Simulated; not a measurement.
Reaction (formal exchange of groups at the Si–Cl bond): `C[SiH](Cl)S[SiH2]Cl` + CH₄ → `C[SiH](C)S[SiH2]Cl` + HCl

Program: an electronic-structure code. Geometries: PBE0-D4/def2-TZVP. ΔE: electronic, gas phase. CBS: MP2 limit from def2 TZ/QZ plus the TZ coupled-cluster correction, frozen cores. This one scheme is used for every species. DFT in def2-TZVPP. B3LYP here is the variant with VWN-RPA as its local correlation; programs differ in this. One conformer a species, not always the lowest.

```
             level  ΔE (kJ/mol)  difference from CCSD(T)/CBS
            PBE-D4        101.9                         -1.5
         r2SCAN-D4        107.0                          3.6
           PBE0-D4        102.8                         -0.6
          B3LYP-D4        105.9                          2.5
           ωB97M-V        104.2                          0.8
            B2PLYP        107.9                          4.5
               PBE        104.2                          0.8
            r2SCAN        108.1                          4.7
             B3LYP        108.9                          5.5
     HF/def2-TZVPP        114.6                         11.2
SCS-MP2/def2-TZVPP        105.3                          1.9
   CCSD/def2-TZVPP        100.2                         -3.2
     HF/def2-QZVPP        114.6                         11.2
SCS-MP2/def2-QZVPP        107.4                          4.0
      HF/CBS(def2)        114.6                         11.2
    CCSD/CBS(def2)        104.0                          0.6
       CCSD(T)/CBS        103.4                            0
```

Largest T1 diagnostic among the species: 0.010.

In def2-TZVPP, CCSD(T) changes the Hartree–Fock value by −15.1 kJ/mol (the triples alone add −0.7 kJ/mol) and MP2 changes it by −9.6 kJ/mol. The D4 term adds −3.0 kJ/mol with B3LYP and −2.2 kJ/mol with PBE0; it sums over pairs of atoms, weighted by their polarisabilities, and B3LYP, whose exchange is more repulsive, gets the larger term.

CCSD(T)/CBS has its own doubt, a few kJ/mol and more with outer-core shells, so smaller differences from it don't rank the levels.

Wall-clock times of runs on species here (2 to 15 atoms): B97M-V/def2-TZVPP single point (2 runs), 0.7 to 1 s each on 2 threads; B3LYP-D4/def2-TZVPP single point (4 runs), 0.25 to 14 s each on 2 threads, plus one NVIDIA H100 GPU for 2 of the runs; wB97M-V/def2-TZVPP single point (4 runs), 0.8 to 16 s each on 2 threads, plus one NVIDIA H100 GPU for 2 of the runs; PBE0-D4/def2-TZVP relaxation (4 runs), 0.65 to 54 s each on 2 threads, plus one NVIDIA H100 GPU for 2 of the runs. The processor was AMD EPYC 7R13 (where recorded). Some hosts and some GPUs were shared, so the times are rough. The program was a development build.
